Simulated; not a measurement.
Reactions of `CC(C)CCO`.

Calculated with an electronic-structure code (gas phase, PBE0-D4/def2-TZVP geometries, no zero-point term in ΔE). CBS: MP2 limit from def2 TZ/QZ plus the TZ coupled-cluster correction, frozen cores. This one scheme is used for every species. Double bonds are as drawn, so ΔE can hold a change between cis and trans. Triplets are unrestricted, without spin–orbit coupling. Elements past krypton have def2 core potentials. For As, Cd, Ge outer-core shells are correlated without core-valence functions, which leaves a few kJ/mol of doubt a bond. Scalar relativity is left out up to krypton. One conformer a species, not always the lowest.

| reaction | CCSD(T)/CBS(def2) (kJ/mol) |
| --- | --- |
| `CC(C)CCO` + HCl → `CC(C)CCCl` + H₂O | ? |
| `CC(C)CCO` + H₂ → `CC(C)C` + CH₃OH | ? |
| `CC(C)CCO` + `O[SiH](F)[NH][GeH3]` → `C[N]([GeH3])[SiH](O)F` + `CCCCO` | 45 |
| `CC(C)CCO` + H₂O → `CC(O)CCO` + CH₄ | ? |
| `CC(C)CCO` + `B[AsH2]` → `B[AsH]CO` + `CC(C)C` | 4 |
| `CC(C)CCO` + `[NH2][Cd][OH]` → `CC(C)[O][Cd][NH2]` + ethanol | 35 |
| `CC(C)CCO` → `[CH2]` (triplet) + `CC(C)CO` | 434 |
| `CC(C)CCO` + `[CH3][Al]([OH])[F]` → `CC(C)[O][Al]([CH3])[F]` + ethanol | 39 |
| `CC(C)CCO` + `O/C=C\Cl` → `CO/C=C/Cl` + `CCCCO` | 71 |

Fill in the missing values. (Best estimate.)

The program gave: `CC(C)CCO` + HCl → `CC(C)CCCl` + H₂O: -33.9 kJ/mol; `CC(C)CCO` + H₂ → `CC(C)C` + CH₃OH: -48.4 kJ/mol; `CC(C)CCO` + H₂O → `CC(O)CCO` + CH₄: +19.8 kJ/mol.

Largest T1 diagnostic: 0.016, for `[NH2][Cd][OH]`.

Wall-clock times of runs on species here: PBE0-D4/def2-TZVP vibrational analysis (16 runs), 0.15 s to 3.7 min each. They ran on 2 to 4 threads of various AMD EPYC, Arm Neoverse and Intel Xeon processors (where recorded), plus one NVIDIA H100 GPU for 2 of the runs. Some shared hosts and GPUs; development build.
